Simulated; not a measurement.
Species: neutral lawrencium. Configuration: [Rn] 5f14 7s2 7p1. Method: scalar-relativistic Kohn-Sham, r2SCAN, spin-polarised, spherical densities, finite nucleus; open shells are filled with parallel spins first (spin-orbit coupling, left out, can overturn this in heavy ions); meta-GGA in the generalised Kohn-Sham scheme; Fermi nuclear charge, rms radius 5.95 fm (estimated from 0.836 A^(1/3) + 0.57 fm); computed with a radial shooting solver on a logarithmic mesh with Libxc functionals.

Radial electron density D(r) = 4 pi r^2 rho(r):

r (bohr)   D(r) (e/bohr)   spin D(r)
0.0004885          17.42  -0.0000498
0.0006781          26.11  -0.0000735
0.0009489          38.72   -0.000107
0.001317           55.48   -0.000148
0.001843           77.54   -0.000195
0.002559           102.9   -0.000234
0.003552           128.6   -0.000238
0.004971           148.9   -0.000156
0.0069             155.4   0.0000758
0.009656           146.1    0.000528
0.0134             134.1     0.00114
0.01861            144.3     0.00167
0.02604            185.0     0.00165
0.03614            209.9    0.000770
0.05058            181.3  -0.0000420
0.07021            170.1     0.00126
0.09747            205.5     0.00272
0.1364             167.0   -0.000414
0.1893             137.1     0.00198
0.2649             152.1     0.00395
0.3678             82.06   0.0000684
0.5106             57.12      0.0123
0.7145             49.23    -0.00641
0.9918             27.48      0.0242
1.388              13.46      0.0350
1.927              4.623     -0.0204
2.675              1.505      0.0581
3.743             0.8509       0.235
5.195             0.3892       0.233
7.27             0.09639      0.0828
10.09            0.01181      0.0115
14.01          0.0005369    0.000535

D(r) has 5 maxima, at r = 0.00668, 0.0356, 0.102, 0.245, 0.562 bohr, and minima at 0.0143, 0.0633, 0.176, 0.487 bohr, inside which lie 1.80, 10.69, 30.31, 63.18 electrons.

The run behind this took 3.5 s (wall time) on one thread (processor not recorded).
